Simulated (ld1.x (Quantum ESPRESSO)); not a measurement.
# einsteinium: PAW pseudisation with PBE, scalar-relativistic reference atom.

| Property | Result |
| --- | --- |
| Element | einsteinium |
| Generator | ld1.x (Quantum ESPRESSO) 7.5 |
| Type | PAW |
| Functional | PBE |
| Relativity | scalar-relativistic |
| Frozen core | [Xe] 4f14 5d10 |
| Valence charge | 21 |
| Reference configuration | 5f11 6s2 6p6 6d0 7s2 7p0 |
| Partial waves | 6s (bound): rcut 1.65, rcutus 1.85 bohr; 7s (bound): rcut 1.65, rcutus 1.85 bohr; 6p (bound): rcut 2.55, rcutus 3.60 bohr; 7p (bound, empty): rcut 2.55, rcutus 3.60 bohr; 6d (bound, empty): rcut 3.20, rcutus 3.75 bohr; 6d channel at 0.3 Ry: rcut 3.20, rcutus 3.75 bohr; 5f (bound): rcut 1.10, rcutus 1.20 bohr; 5f channel at 4.05 Ry: rcut 1.10, rcutus 1.20 bohr |
| Local potential | all-electron potential smoothed inside 1.35 bohr (lloc = -1) |
| Core correction | Bessel-smoothed model core inside 1.10 bohr |
| Augmentation charge | PSQ, inside the norm-conserving radii |

Poles of the logarithmic derivatives, all-electron (AE) and pseudo (PS). Narrow ghost or core levels that the grid stepped over were put in at their known energies. s: poles at 0.3, 4.0 (AE) and 0.3, 3.9 (PS) Ry. p: poles at -1.8, 1.3 (AE) and -1.8, 4.0 (PS) Ry. d: poles at 0.3, 2.9 (AE) and -2.3, 0.3, 3.1 (PS) Ry. f: poles at 2.0 (AE) and 2.0 (PS) Ry. Test radius 4.05 bohr.

* Ghost test: ghost states, extra bound levels that the all-electron valence spectrum of the same l lacks: s at -131.7 eV, d at -31.9 eV (p not tested); a true bound ghost makes a file unfit for plane-wave use (spherical-Bessel basis up to 400 Ry, 20 bohr box)
* Configuration tests: test run stopped at test 5 of 7 (negative rho), 1 before it not solved; not counted: 5f10 6s2 6p6 6d0 7s0 7p0 (solver errors, printed error -2718 eV)
* Lowest eigenvalue of the overlap operator: -1.37 (p channel); it is negative, so in a basis up to 400 Ry S is not positive definite and the file is unfit for use
* Density cutoff estimated by the generator: 489 Ry

Note: ghost states, extra bound levels that the all-electron valence spectrum of the same l lacks: s at -131.7 eV, d at -31.9 eV (p not tested). A true bound ghost makes a file unfit for plane-wave use. Its overlap operator is not positive definite in a basis up to 400 Ry (lowest eigenvalue p -1.37), so the file is unfit for use: the generalised eigenproblem breaks down once the basis is large enough, and its test numbers describe a broken file.

Run time: the run behind this needed 2.5 s of wall time on one thread (processor not recorded).
